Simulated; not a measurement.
Reaction (substitution at a C–Si bond): `F[SiH2]C1(F)CO1` + H₂S → `FC1(S)CO1` + `F[SiH3]`

Isolated molecules relaxed with PBE0-D4/def2-TZVP; ΔE leaves out vibrations. CBS: MP2 limit from def2 TZ/QZ plus the TZ coupled-cluster correction, frozen cores. This one scheme is used for every species. Functionals use def2-TZVPP. One conformer a species, not always the lowest.

```json
{"level": "revPBE-D4", "ΔE (kJ/mol)": "33.2"}
{"level": "r2SCAN-D4", "ΔE (kJ/mol)": "35.6"}
{"level": "CAM-B3LYP-D4", "ΔE (kJ/mol)": "37.0"}
{"level": "revPBE", "ΔE (kJ/mol)": "33.0"}
{"level": "BHLYP", "ΔE (kJ/mol)": "35.6"}
{"level": "RPA@PBE/def2-TZVPP", "ΔE (kJ/mol)": "35.5"}
{"level": "HF/def2-SVP", "ΔE (kJ/mol)": "37.8"}
{"level": "MP2/def2-SVP", "ΔE (kJ/mol)": "29.0"}
```

Question: What does CCSD(T)/CBS give? (Best estimate.)

Answer: the program gave: +37.6 kJ/mol. The listed levels differ from it by -4.4, -2.0, -0.6, -4.6, -2.0, -2.1, 0.2, -8.6 kJ/mol.

Largest T1 diagnostic among the species: 0.013.

At CCSD(T), def2-SVP lies −6.7 kJ/mol from the extrapolated value and def2-TZVPP −0.9 kJ/mol. Leaving LDA and LC-ωPBE aside and taking each functional with its dispersion term where it has one, the values, not all of them listed here, spread over 4.2 kJ/mol, from PBE-QIDH to BHLYP-D4.

CCSD(T)/CBS has its own doubt, a few kJ/mol and more with outer-core shells, so smaller differences from it don't rank the levels.

Wall-clock times of runs on species here (3 to 10 atoms): revPBE-D4/def2-TZVPP single point (4 runs), 0.15 to 2.4 s each; PBE0-D4/def2-TZVP vibrational analysis (4 runs), 2.9 s to 2.3 min each. They ran on 2 to 4 threads of Arm Neoverse V2 or Intel Xeon Platinum 8559C (where recorded). Some hosts were shared, so the times are rough. The program was a development build.
